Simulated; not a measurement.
Candidate structures and what became of them. SiF2(CH3)2. Multiplicity 1 throughout.

The numbers are results of PBE0/def2-TZVP, restricted, not measurements.

```csv
,start,first stationary point,final structure,point group,ΔE (kcal/mol)
A,"square planar, trans C/F, C/F",minimum,"same bonds, tetrahedral",C2v,0.0
B,square pyramidal with the centre at the apex,minimum,"same bonds, tetrahedral",C2v,0.0
C,"square planar, trans C/F, C/F",minimum,"same bonds, tetrahedral",C2v,0.0
D,"trigonal monopyramidal, C at the apex","first-order saddle (Cs; tetrahedral; against the end: another conformation, C–Si–C–H torsions 0/60/120/180° against 60/180°)","same bonds, tetrahedral",C2v,0.0
E,square pyramidal with the centre at the apex,minimum,"same bonds, tetrahedral",C2v,0.0
F,tetrahedral,minimum,"same bonds, tetrahedral",C2v,0.0
G,"seesaw, trans F/F",minimum,"same bonds, tetrahedral",C2v,0.0
```

A symmetric start tends to keep its symmetry and may stop on a saddle point; such points were followed down their imaginary modes. ΔE is the electronic energy of the final structure above the lowest one found. Bonds are judged by distance (1.2 times the sum of covalent radii, 1.32 for bridging hydrogen, 1.5 where pieces are held stiffly; atoms across a flat four-ring of two O, N, S or halogen bridges, and doubly bridged s-block atoms, are not joined). These are local relaxations, not a global search.
